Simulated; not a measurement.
The numbers below are computed, except where a source is named.
All-electron atom: Am46+ in [Kr] 4d10 4f3.

Level of theory: non-relativistic Kohn-Sham, TPSS, spin-polarised, spherical densities, point nucleus; open shells are filled with parallel spins first (spin-orbit coupling, left out, can overturn this in heavy ions); meta-GGA in the generalised Kohn-Sham scheme; relativity is left out, which matters for an element this heavy (a radial shooting solver on a logarithmic mesh with Libxc functionals).

Energy parts (hartree):
total: -26355.3727
kinetic: 26352.3788
electron-nucleus: -58596.0584
Hartree: 6262.0459
exchange-correlation: -373.7390

Orbitals (lengths in bohr, moments of r in powers of bohr; r(max) is where P^2 peaks):
| orbital | occ. | eigenvalue (hartree) | <1/r> | r(max) |
|---|---|---|---|---|
| 1s down | 1 | -4023.130 | 94.46 | 0.01057 |
| 1s up | 1 | -4023.129 | 94.46 | 0.01057 |
| 2s up | 1 | -764.0188 | 22.43 | 0.05711 |
| 2s down | 1 | -764.0101 | 22.43 | 0.05711 |
| 2p up | 3 | -742.1762 | 22.47 | 0.04419 |
| 2p down | 3 | -742.1707 | 22.47 | 0.04419 |
| 3s up | 1 | -248.8683 | 8.939 | 0.1535 |
| 3s down | 1 | -248.6163 | 8.947 | 0.1534 |
| 3p up | 3 | -238.3666 | 8.897 | 0.1437 |
| 3p down | 3 | -238.1382 | 8.904 | 0.1436 |
| 3d up | 5 | -218.9263 | 8.829 | 0.1120 |
| 3d down | 5 | -218.7600 | 8.836 | 0.1119 |
| 4s up | 1 | -110.3851 | 4.363 | 0.3218 |
| 4s down | 1 | -110.1605 | 4.356 | 0.3219 |
| 4p up | 3 | -105.4768 | 4.307 | 0.3169 |
| 4p down | 3 | -105.2420 | 4.298 | 0.3170 |
| 4d up | 5 | -96.56366 | 4.200 | 0.3008 |
| 4d down | 5 | -96.30005 | 4.191 | 0.3010 |
| 4f up | 3 | -85.05619 | 4.032 | 0.2452 |
| 4f down | 0 | -84.71881 | 4.027 | 0.2455 |

The highest occupied level is 4f up at -2314.5 eV. Spin moment in Bohr magnetons: 3. Virial ratio -V/T = 2.00011. The electron density at the nucleus is 6.194e+05 e/bohr^3. Summed over all electrons, <r^2> = 2.827 bohr^2, which gives a Langevin (diamagnetic) susceptibility term of -2.24 x 10^-6 cm^3/mol. The spin density at the nucleus is -6.25 e/bohr^3 (1s 0.01, 2s -1.64, 3s -13.77, 4s 9.14).

Time and hardware: the calculation behind this took 0.17 s of wall time on one thread (processor not recorded).
